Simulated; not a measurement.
`N[SiH]([SiH3])S`. Total charge 0; spin multiplicity 1.

Z-matrix (Å, degrees):
```
Si
Si 1 2.339
S 1 2.161 2 107.6
N 1 1.712 2 110.4 3 120.9
H 1 1.487 2 112.3 3 -120.8
H 2 1.488 1 112.1 3 168.7
H 2 1.489 1 109.6 3 47.9
H 2 1.489 1 109.2 3 -70.7
H 3 1.344 1 94.9 2 -47.7
H 4 1.007 1 120.7 2 -53.7
H 4 1.007 1 120.1 2 159.7
```

Question: List the harmonic frequencies (cm⁻¹, unscaled) at PBE0-D4/def2-TZVP. (Best estimate.)

Answer: the program gave: 70, 106, 125, 168, 210, 271, 389, 401, 488, 497, 532, 692, 739, 781, 860, 878, 924, 935, 937, 1582, 2203, 2209, 2219, 2222, 2705, 3602, 3698.

Question: Is this a minimum?

Answer: Yes, all 27 modes are real.

Question: Give the ideal-gas thermochemistry at 298.15 K and 1 bar (rigid rotor, harmonic oscillator; point group C1, symmetry number 1).

Answer: Zero-point energy 182.1 kJ/mol; H(298) − E = 206.9 kJ/mol; entropy 375.0 J/(mol·K), of which translation 167.4, rotation 115.6, vibration 92.0; G(298) − E = 95.1 kJ/mol. Modes under 100 cm⁻¹ are hindered rotations or soft bends, so the harmonic entropy is rough.

Question: Rotational constants (cm⁻¹)?

Answer: 0.129, 0.07198, 0.05094.

Wall times of runs on this molecule (11 atoms): PBE0-D4/def2-TZVP relaxation, 29 s; PBE0-D4/def2-TZVP vibrational analysis, 2 min. They ran on 4 threads of Intel Xeon Platinum 8375C. The hosts were shared with other jobs. The program was a development build.
